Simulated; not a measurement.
Initial-state core-level shifts of neutral darmstadtium when its valence configuration changes from [Rn] 5f14 6d9 7s1. Method: scalar-relativistic Kohn-Sham, PBE, spin-unpolarised, spherical densities, finite nucleus; Fermi nuclear charge, rms radius 6.05 fm (estimated from 0.836 A^(1/3) + 0.57 fm); computed with a radial shooting solver on a logarithmic mesh with Libxc functionals. Shifts are changes of the shell-averaged eigenvalues in eV (positive: less bound); the change of the density at the nucleus, which sets a Mossbauer isomer shift, is in e/bohr^3, on a base of 3.363e+07.

5f14 6d7 7s1 7p2: 1s -7.904; 3d -8.002; 5s -7.956; 5p -7.953; density at nucleus +321
5f14 6d7 7s1.5 7p1.5: 1s -6.835; 3d -6.951; 5s -6.900; 5p -6.898; density at nucleus +1020
5f14 6d5 7s1 7p4: 1s -15.820; 3d -16.055; 5s -15.896; 5p -15.879; density at nucleus +673
5f13 6d8 7s1.5 7p1.5: 1s -14.937; 3d -16.251; 5s -15.301; 5p -14.857; density at nucleus +1719
5f13 6d9 7s0.5 7p1.5: 1s -13.093; 3d -14.312; 5s -13.413; 5p -12.971; density at nucleus +121
5f13 6d6 7s1.5 7p3.5: 1s -23.179; 3d -24.632; 5s -23.555; 5p -23.094; density at nucleus +2225
5f13.5 6d9.5 7s1: 1s -3.845; 3d -4.435; 5s -4.006; 5p -3.791; density at nucleus +321
5f13 6d5 7s1.5 7p4.5: 1s -27.341; 3d -28.877; 5s -27.707; 5p -27.232; density at nucleus +2486
5f12.5 6d9.5 7s1 7p1: 1s -16.012; 3d -17.875; 5s -16.476; 5p -15.800; density at nucleus +1152

Run times: 10 timed runs behind this took 0.2 to 0.22 s of wall time each (median 0.21 s), on one thread (processor not recorded).
